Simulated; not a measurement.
**Molecular dynamics of Li₃₀HC**

Input file:

```yaml
accuracy: low
crystal:
  lattice:
    - [6.98, 0.0, 0.0]
    - [0.0, 10.47, 0.0]
    - [0.0, 0.0, 19.98]
  atoms:
    - { symbol: Li, position: [0.0, 0.0, 0.0500501] }
    - { symbol: Li, position: [0.5, 0.0, 0.0500501] }
    - { symbol: Li, position: [0.0, 0.3333333, 0.0500501] }
    - { symbol: Li, position: [0.5, 0.3333333, 0.0500501] }
    - { symbol: Li, position: [0.0, 0.6666667, 0.0500501] }
    - { symbol: Li, position: [0.5, 0.6666667, 0.0500501] }
    - { symbol: Li, position: [0.25, 0.1666667, 0.1373874] }
    - { symbol: Li, position: [0.75, 0.1666667, 0.1373874] }
    - { symbol: Li, position: [0.25, 0.5, 0.1373874] }
    - { symbol: Li, position: [0.75, 0.5, 0.1373874] }
    - { symbol: Li, position: [0.25, 0.8333333, 0.1373874] }
    - { symbol: Li, position: [0.75, 0.8333333, 0.1373874] }
    - { symbol: Li, position: [0.0, 0.0, 0.2247247] }
    - { symbol: Li, position: [0.5, 0.0, 0.2247247] }
    - { symbol: Li, position: [0.0, 0.3333333, 0.2247247] }
    - { symbol: Li, position: [0.5, 0.3333333, 0.2247247] }
    - { symbol: Li, position: [0.0, 0.6666667, 0.2247247] }
    - { symbol: Li, position: [0.5, 0.6666667, 0.2247247] }
    - { symbol: Li, position: [0.25, 0.1666667, 0.3120621] }
    - { symbol: Li, position: [0.75, 0.1666667, 0.3120621] }
    - { symbol: Li, position: [0.25, 0.5, 0.3120621] }
    - { symbol: Li, position: [0.75, 0.5, 0.3120621] }
    - { symbol: Li, position: [0.25, 0.8333333, 0.3120621] }
    - { symbol: Li, position: [0.75, 0.8333333, 0.3120621] }
    - { symbol: Li, position: [0.0, 0.0, 0.3993994] }
    - { symbol: Li, position: [0.5, 0.0, 0.3993994] }
    - { symbol: Li, position: [0.0, 0.3333333, 0.3993994] }
    - { symbol: Li, position: [0.5, 0.3333333, 0.3993994] }
    - { symbol: Li, position: [0.0, 0.6666667, 0.3993994] }
    - { symbol: Li, position: [0.5, 0.6666667, 0.3993994] }
    - { symbol: C, position: [0.2616139, 0.4967472, 0.5402724] }
    - { symbol: H, position: [0.2672885, 0.4996617, 0.5953275] }
basis:
  ecutwfc: 420.0
kpoints:
  mp_grid: { grid: [2, 1, 1] }
hamiltonian:
  xc: pbe
scf:
  occupations: { method: fermi_dirac, width: 0.15 }
  lower_state_search: "off"
  convergence: { dr2_threshold: 0.001 }
  max_iter: 67
md:
  timestep: 0.5
  n_steps: 200
  ensemble: nve
  initial_velocities: zero
  seed: 113659
  initial_site_velocities:
    - { site: 30, velocity: [0.030309, 0.0, -0.036121] }
    - { site: 31, velocity: [0.030309, 0.0, -0.036121] }
  constraints: [{ sites: [0, 1, 2, 3, 4, 5] }]
```

Run as:

```bash
$ dft run input.yaml --threads 1 --pin off --max-ram 3072MiB --backend cpu --events-out ev --progress --plain --runs-dir out
```

It starts from an unrelaxed structure (largest force component 1.57 eV/Å).

Output, in part (step lines):

```
md step     0: t =     0.00 fs  T =   446.3 K  F+E_penalty+E_count = -6398.57168836 eV  E_kin = 1.500018 eV  conserved = -6397.07167012 eV  (8 SCF iters)
md step     1: t =     0.50 fs  T =   451.2 K  F+E_penalty+E_count = -6398.58780909 eV  E_kin = 1.516419 eV  conserved = -6397.07139023 eV  (3 SCF iters)
md step     2: t =     1.00 fs  T =   456.7 K  F+E_penalty+E_count = -6398.60608150 eV  E_kin = 1.534903 eV  conserved = -6397.07117817 eV  (3 SCF iters)
md step     3: t =     1.50 fs  T =   462.6 K  F+E_penalty+E_count = -6398.62561307 eV  E_kin = 1.554839 eV  conserved = -6397.07077440 eV  (3 SCF iters)
md step     4: t =     2.00 fs  T =   468.7 K  F+E_penalty+E_count = -6398.64560441 eV  E_kin = 1.575346 eV  conserved = -6397.07025833 eV  (3 SCF iters)
md step     5: t =     2.50 fs  T =   474.7 K  F+E_penalty+E_count = -6398.66572174 eV  E_kin = 1.595345 eV  conserved = -6397.07037664 eV  (2 SCF iters)
md step     6: t =     3.00 fs  T =   480.4 K  F+E_penalty+E_count = -6398.68473533 eV  E_kin = 1.614487 eV  conserved = -6397.07024807 eV  (2 SCF iters)
md step     7: t =     3.50 fs  T =   485.9 K  F+E_penalty+E_count = -6398.70304966 eV  E_kin = 1.632984 eV  conserved = -6397.07006593 eV  (3 SCF iters)
[... lines left out ...]
```

The steps, from the saved trajectory:

```
time (fs)  T (K)  potential energy less start (eV)  conserved less start (meV/atom)
      0.0    446                             0.000                             0.00
      3.0    480                            -0.113                             0.04
      6.0    516                            -0.231                             0.06
      9.0    568                            -0.407                             0.08
     12.0    627                            -0.604                             0.10
     15.0    709                            -0.880                             0.10
     18.0    804                            -1.198                             0.12
     21.0    928                            -1.612                             0.16
     24.0   1061                            -2.060                             0.18
     27.0   1195                            -2.510                             0.19
     30.0   1263                            -2.739                             0.20
     33.0   1210                            -2.559                             0.19
     36.0   1023                            -1.931                             0.25
     39.0    892                            -1.487                             0.31
     42.0    968                            -1.744                             0.32
     45.0   1184                            -2.470                             0.31
     48.0   1351                            -3.031                             0.31
     51.0   1405                            -3.211                             0.34
     54.0   1367                            -3.081                             0.35
     57.0   1275                            -2.772                             0.36
     60.0   1129                            -2.284                             0.35
     63.0    992                            -1.822                             0.36
     66.0    914                            -1.560                             0.39
     69.0    878                            -1.438                             0.37
     72.0    817                            -1.232                             0.41
     75.0    741                            -0.977                             0.43
     78.0    626                            -0.587                             0.54
     81.0    716                            -0.891                             0.50
     84.0    824                            -1.253                             0.50
     87.0    849                            -1.336                             0.51
     90.0    795                            -1.155                             0.57
     93.0    816                            -1.225                             0.56
     96.0    830                            -1.270                             0.62
     99.0    858                            -1.364                             0.56
```

The run went to its last step. The conserved energy stayed within 0.64 meV per atom of its start (net change 0.56 meV per atom), so the integration is sound. A run of 0.1 ps of so small a system gives no equilibrium averages. The SCF threshold is loose, so the forces are noisy. Limits of this set-up: coarse k mesh, slab without dipole correction, odd electron count without spin, low accuracy level.

Mean squared displacements from the first frame to the last: Li 0.24 Å², C 21.95 Å², H 21.82 Å².

Last frame:

```xyz
32
Lattice="6.9800 0.0000 0.0000 0.0000 10.4700 0.0000 0.0000 0.0000 19.9800" Properties=species:S:1:pos:R:3
Li 0.000 0.000 1.000
Li 3.490 0.000 1.000
Li 0.000 3.490 1.000
Li 3.490 3.490 1.000
Li 0.000 6.980 1.000
Li 3.490 6.980 1.000
Li 1.727 1.770 2.889
Li 5.237 1.760 2.878
Li 1.718 5.231 2.730
Li 5.234 5.239 2.776
Li 1.760 8.703 2.897
Li 5.201 8.702 2.897
Li 0.007 -0.032 4.599
Li 3.553 0.000 4.698
Li -0.088 3.520 4.454
Li 3.487 3.690 4.760
Li -0.067 6.929 4.477
Li 3.462 6.707 4.903
Li 1.652 1.762 6.186
Li 5.555 1.737 6.065
Li 1.205 5.158 5.787
Li 6.069 5.185 6.435
Li 1.699 8.623 6.233
Li 5.494 8.665 6.138
Li 0.006 -0.018 7.951
Li 3.264 0.052 7.531
Li 0.918 3.545 8.219
Li 4.012 2.463 8.085
Li 0.715 6.994 8.181
Li 4.102 8.280 8.342
C 3.251 5.246 6.332
H 2.825 4.886 7.336
```

The run took 25 min on 1 thread of AMD EPYC 7R13 Processor (Zen 3) (shared host), peak memory 1.5 GiB.
